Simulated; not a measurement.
Input (RI-MP2/def2-QZVPPD): A basis named .json is the Basis Set Exchange file of that set.

Input:
```yaml
crystal:
  periodic: [false, false, false]
  atoms:
    - {symbol: In, position_ang: [-0.00000000, -0.00000000, -0.62875443]}
    - {symbol: Cl, position_ang: [0.00000000, 0.00000000, 1.81229218]}
basis:
  gaussian:
    orbitals: def2-QZVPPD.json
    fitting: {mean_field: def2-universal-jkfit, correlation: def2-QZVPPD-RIFIT.json}
total_charge: -1
magnetization: {spin_polarized: true, initial_magnetization: 1}
correlation: {method: mp2, electrons: outside_noble_gas}
```

Output:

```
WARN dft: RAYON_NUM_THREADS=1 ignored (pool sized by the plan → 1); use --threads N
Functional definition: HF
integrals: 0.10 GiB planned
346 factors; integrals over basis functions are off by at most 1.5e0 eV
475 factors; integrals over basis functions are off by at most 7.5e-1 eV
mean field: 0.40 GiB planned
mean field evaluation 1: about -17654.3117 eV, gradient 1.2e1 eV
mean field evaluation 2: about -17655.0726 eV, gradient 8.0e0 eV
mean field evaluation 4: about -17655.3819 eV, gradient 8.9e-1 eV
mean field evaluation 8: about -17655.4354 eV, gradient 3.0e-6 eV
mean field evaluation 16: about -17654.6027 eV, gradient 1.3e-1 eV
mean field evaluation 32: about -17655.3966 eV, gradient 5.7e-1 eV
mean field -17655.43535589 eV, -648.8252820449 hartree, gradient 3.0e-6 eV, S^2 0.769142; 11 other end points of the search recorded, 0 dependent functions left out
14 core orbitals not correlated, not the lowest: weight in the atoms' cores, before any rotation towards them, 0.692 or more for the frozen orbitals, at most 0.327 for the correlated occupied ones
reference -17655.43535589 eV, -648.8252820449 hartree; 6, 5 occupied and 147, 148 virtual orbitals, 475 factors
second order -7.23373742 eV of doubles, -0.00000000 eV of singles
Total energy: -17662.66909330 eV, -649.0911169918 hartree
```
